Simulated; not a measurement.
Db+, configuration [Rn] 5f14 6d2 7s2. Calculated with a radial shooting solver on a logarithmic mesh with Libxc functionals: scalar-relativistic Kohn-Sham, PBE, spin-polarised, spherical densities, finite nucleus; open shells are filled with parallel spins first (spin-orbit coupling, left out, can overturn this in heavy ions); Fermi nuclear charge, rms radius 5.96 fm (estimated from 0.836 A^(1/3) + 0.57 fm).

Unscreened Slater integrals over Kohn-Sham orbitals (cm^-1). They are taken over the spin-up orbitals. Empty in this configuration: 7p.

| integral | value |
|---|---|
| F0(6d,6d) | 87563 |
| F2(6d,6d) | 45636 |
| F4(6d,6d) | 30037 |
| F0(6d,7s) | 75431 |
| G2(6d,7s) | 29907 |
| F0(6d,5f) | 111310 |
| F2(6d,5f) | 31125 |
| F4(6d,5f) | 15308 |
| G1(6d,5f) | 13279 |
| G3(6d,5f) | 10691 |
| G5(6d,5f) | 8263.5 |
| F0(6d,6p) | 104290 |
| F2(6d,6p) | 47848 |
| G1(6d,6p) | 51427 |
| G3(6d,6p) | 32057 |
| F0(6d,7p) | 58137 |
| F2(6d,7p) | 22260 |
| G1(6d,7p) | 14395 |
| G3(6d,7p) | 10578 |
| F0(7s,7s) | 68747 |
| F0(7s,5f) | 87428 |
| G3(7s,5f) | 4128.1 |
| F0(7s,6p) | 83641 |
| G1(7s,6p) | 9524.8 |
| F0(7s,7p) | 55523 |
| G1(7s,7p) | 28896 |
| F0(5f,5f) | 221480 |
| F2(5f,5f) | 110870 |
| F4(5f,5f) | 72951 |
| F6(5f,5f) | 53810 |
| F0(5f,6p) | 162720 |
| F2(5f,6p) | 67521 |
| G2(5f,6p) | 38413 |
| G4(5f,6p) | 29192 |
| F0(5f,7p) | 63359 |
| F2(5f,7p) | 8698.7 |
| G2(5f,7p) | 2160.2 |
| G4(5f,7p) | 1921.3 |
| F0(6p,6p) | 140040 |
| F2(6p,6p) | 76565 |
| F0(6p,7p) | 61532 |
| F2(6p,7p) | 13966 |
| G0(6p,7p) | 2371.0 |
| G2(6p,7p) | 3277.7 |
| F0(7p,7p) | 48683 |
| F2(7p,7p) | 26616 |

Derived for the open shells (J is the average intra-shell exchange parameter used in DFT+U). 6d: Racah B = F2/49 - 5 F4/441 = 590.8 cm^-1, C = 35 F4/441 = 2384 cm^-1, C/B = 4.03, F4/F2 = 0.658, J = (F2 + F4)/14 = 5405 cm^-1.

The calculation behind this needed 0.42 s (wall time) on one thread (processor not recorded).
